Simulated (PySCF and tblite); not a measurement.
Results of a calculation; reference values are marked as such.
2 E/Z isomers of C₆H₇F, numbered alike:

| isomer | SMILES | descriptors |
| --- | --- | --- |
| A | [CH:1]#[C:2]/[CH:3]=[C:4](\[F:5])[CH2:6][CH3:7] | 3=4 Z |
| B | [CH:1]#[C:2]/[CH:3]=[C:4](/[F:5])[CH2:6][CH3:7] | 3=4 E |

Protocol: conformer search, at most 5 conformers an isomer, GFN2-xTB geometries, energies B3LYP/def2-SVP (IEF-PCM, dimethylsulfoxide) (D3(BJ) added where defined), weights at 298.15 K with GFN2-xTB thermal terms. Programs: PySCF with density fitting and tblite.

(1) Rank the isomers by free energy at 298.15 K.

(2) If they could interconvert freely, what would the mixture hold (chiral isomers as racemates)?

Results:

(1) 
| isomer | ΔG (kcal/mol) | ΔE, lowest conformer | conformers | largest weight % | rms dipole (D) |
| --- | --- | --- | --- | --- | --- |
| A | 0.0 | 0.0 | 2 | 54 | 2.56 |
| B | 0.8 | 0.8 | 2 | 99 | 1.49 |

(2) A 78 %, B 22 %. A racemate gains RT ln 2.

The calculation behind this (14 atoms in its input) needed 4.2 min of wall time on one thread of Intel Xeon 6975P-C, with a peak memory of 0.9 GiB. The host was shared with other jobs, which can slow a run.
